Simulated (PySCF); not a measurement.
**How ionic is MSr along the halogens?**

PBE0 in PySCF with def2-SVP on every atom (core potentials on Sr, I, At), for the lowest determinant that a PBE0 search found; no spin–orbit coupling. A negative dipole means M(+)Sr(−).

```
 M  state (unpaired electrons)  Re (Å)  μ (D)
 F               doublet (σ ↑)   2.090   3.30
Cl               doublet (σ ↑)   2.591   4.53
Br               doublet (σ ↑)   2.762   4.86
 I               doublet (σ ↑)   2.996   5.28
At               doublet (σ ↑)   3.084   5.16
```

Question: Give the ionic character |μ|/(e·Re) of each, with 1 e·Å = 4.803 D, and the positive end.

Answer: SrF 33 % (Sr positive), SrCl 36 % (Sr positive), SrBr 37 % (Sr positive), SrI 37 % (Sr positive), SrAt 35 % (Sr positive). Lone pairs and polarisation enter μ too, so this number is only a rough measure of charge transfer.

Spin–orbit coupling is left out, which matters for elements this heavy, above all for dissociation energies. States were picked by a PBE0 search and need not be the measured ground states.
